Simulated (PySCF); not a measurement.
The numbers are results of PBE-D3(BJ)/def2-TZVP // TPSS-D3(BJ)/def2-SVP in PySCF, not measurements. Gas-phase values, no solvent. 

Reference species: [Zr(CH3)4] (neutral, multiplicity 1).

| Quantity | Value |
|---|---|
| HOMO–LUMO gap | 4.28 eV |
| coordination number | 4 |
| mean distance from the central atom to its bonded neighbours | 2.233 Å |

Changed species: [Hf(CH3)4] (M = Hf; the reference has M = Zr).

**Question.** Predict the effect on the HOMO–LUMO gap, coordination number and mean distance from the central atom to its bonded neighbours.

**Answer.** the HOMO–LUMO gap goes up by 0.40 eV, to 4.68 eV; the coordination number stays essentially unchanged; the mean distance from the central atom to its bonded neighbours decreases by 0.002 Å, to 2.231 Å.
